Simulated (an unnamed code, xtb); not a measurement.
GFN2-xTB against PBE0-D3(BJ) for Sn2Br2, multiplicity 1. Each level is taken at its own relaxed geometries (xtb for GFN2-xTB; the unnamed code for the rest; where no basis is named, def2-TZVP with def2 ECPs; DFT functionals carry a dispersion term only where D3 is named).

The structure compared is the lowest at PBE0-D3(BJ) among those that both levels reach and that pass the checks made (modes over 15 cm⁻¹, clear bonding, no singlet with degenerate open orbitals and, where defined, T1 under 0.022 for singlets or 0.03 for open shells and <S²> within 0.1 of the pure value). Its geometry at PBE0-D3(BJ):

```xyz
4

Sn    -0.4617    -0.6010    -1.4279
Sn    -0.4617    -0.6010     1.4279
Br     1.9028    -0.5061     0.0000
Br    -0.9795     1.7080     0.0000
```
Charge 0, spin multiplicity 1.

```csv
quantity,GFN2-xTB,PBE0-D3(BJ),GFN2-xTB − PBE0-D3(BJ)
"planar, 3 bonds (2 Br with 1 neighbour, 1 Sn with 1 neighbour, 1 Sn with 3 neighbours) (C2v) above three-dimensional, 5 bonds (2 Br with 2 neighbours, 2 Sn with 3 neighbours) (C2v) (kcal/mol)",31.9,37.7,-5.9
"planar, 4 bonds (2 Br with 2 neighbours, 2 Sn with 2 neighbours) (D2h) above three-dimensional, 5 bonds (2 Br with 2 neighbours, 2 Sn with 3 neighbours) (C2v) (kcal/mol)",32.6,40.5,-7.9
mean Br–Sn bond (Å),2.750,2.764,-0.014
mean Sn–Sn bond (Å),2.813,2.856,-0.043
highest mode (cm⁻¹),204,213,-8
harmonic zero-point energy (kcal/mol),1.10,1.23,-0.13
```

Energy differences are electronic, without zero-point terms. The ab initio and DFT runs are restricted. Only some starts were tried; other isomers or loose complexes may lie lower. These singlets are restricted; the higher structures may have open shells. Modes are matched by rank, not by symmetry. 

PBE0-D3(BJ) is itself an approximate functional, so these are differences between two approximations. Differences are taken before rounding.
Spin–orbit coupling is left out, which matters for heavy atoms.
Bonds are judged by distance (1.2 times the sum of covalent radii, 1.32 for bridging hydrogen, 1.5 where pieces are held stiffly; atoms across a flat four-ring of two O, N, S or halogen bridges, and doubly bridged s-block atoms, are not joined).
